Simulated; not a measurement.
Consider the substitution at a C–Si bond: `C[Si](C)(O)[SiH3]` + `CCC(=O)O` → `CCC(=O)OC` + `C[SiH](O)[SiH3]`.

Isolated molecules relaxed with PBE0-D4/def2-TZVP; ΔE leaves out vibrations. CCSD(T)/CBS adds triple-zeta CCSD(T) − MP2 to the extrapolated MP2 energy (def2 sets, frozen cores). DFT in def2-TZVPP. Each species was taken in one conformer, which may not be the lowest.

| level | ΔE (kJ/mol) |
| --- | --- |
| PBE-D4 | 94.0 |
| r2SCAN-D4 | 94.5 |
| PBE | 91.5 |
| MP2/def2-TZVPP | 95.8 |
| HF/def2-QZVPP | 74.6 |
| MP2/def2-QZVPP | 97.1 |
| HF/CBS(def2) | 74.6 |
| MP2/CBS(def2) | 98.3 |

(1) What does CCSD(T)/CBS give? (Estimate.)

Largest T1 diagnostic among the species: 0.014.

Results:

(1) Computed: +91.9 kJ/mol. The listed levels differ from it by 2.1, 2.6, -0.4, 3.9, -17.3, 5.2, -17.3, 6.4 kJ/mol.

In def2-TZVPP, CCSD(T) changes the Hartree–Fock value by +14.3 kJ/mol (the triples alone add +1.0 kJ/mol) and MP2 changes it by +20.6 kJ/mol. The D4 term adds +4.0 kJ/mol with B3LYP and +2.3 kJ/mol with PBE0; it sums over pairs of atoms, weighted by their polarisabilities, and B3LYP, whose exchange is more repulsive, gets the larger term.

B3LYP here is the variant with VWN-RPA as its local correlation; programs differ in this.

CCSD(T)/CBS has its own doubt, a few kJ/mol and more with outer-core shells, so smaller differences from it don't rank the levels.

Wall-clock times of runs on species here (11 to 15 atoms): PBE-D4/def2-TZVPP single point (4 runs), 2 to 9.5 s each on 2 to 4 threads, plus one NVIDIA H100 GPU for one of the runs; PBE0-D4/def2-TZVP vibrational analysis (3 runs), 1.8 to 2.4 min each on 2 to 4 threads, plus one NVIDIA H100 GPU for one of the runs. They ran on AMD EPYC 7R13 or Arm Neoverse V1 (where recorded). Some hosts and some GPUs were shared, and the program was a development build.
